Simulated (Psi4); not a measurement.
C₂H₅O, doublet, at a GFN2-xTB geometry. Base run: PBE/6-311++G** (Psi4).

The Psi4 input:
```
memory 2 GB

molecule mol {
0 2
  C     1.151376   -0.546785    0.072602
  C     0.092025    0.465004    0.178163
  O    -1.133681   -0.059709   -0.274132
  H    -1.817672    0.613151   -0.199341
  H    -0.001816    0.811153    1.228697
  H     0.365099    1.366238   -0.409592
  H     2.148396   -0.305058    0.377799
  H     0.915036   -1.517121   -0.309098
}

set basis 6-311++g**
set reference uks

energy('pbe')
print_variables()
```

The base run was repeated with changes; each row names its change, and settings that it needs were set with it.

```tsv
change	ΔE vs base (µEh)	basis functions	orbitals kept	dipole (D)	SCF cycles
base	0.0	101	101	1.87	10
s_orthogonalization = symmetric	0.0	101	101	1.87	10
s_tolerance = 1e-6 (with s_orthogonalization canonical)	0.0	101	101	1.87	10
s_tolerance = 1e-3 (with s_orthogonalization canonical)	22.6	101	100	1.87	10
puream = off	-2143	104	104	1.86	10
s_tolerance = 1e-2 (with s_orthogonalization canonical)	2432	101	92	1.93	10
s_orthogonalization = partialcholesky	0.0	101	101	1.87	10
s_tolerance = 1e-5 (with s_orthogonalization canonical)	0.0	101	101	1.87	10
s_tolerance = 1e-4 (with s_orthogonalization canonical)	0.0	101	101	1.87	10
```

Open shells are given as the SCF converged; they aren't shown to be the lowest states, and a large step between rows can be another state.
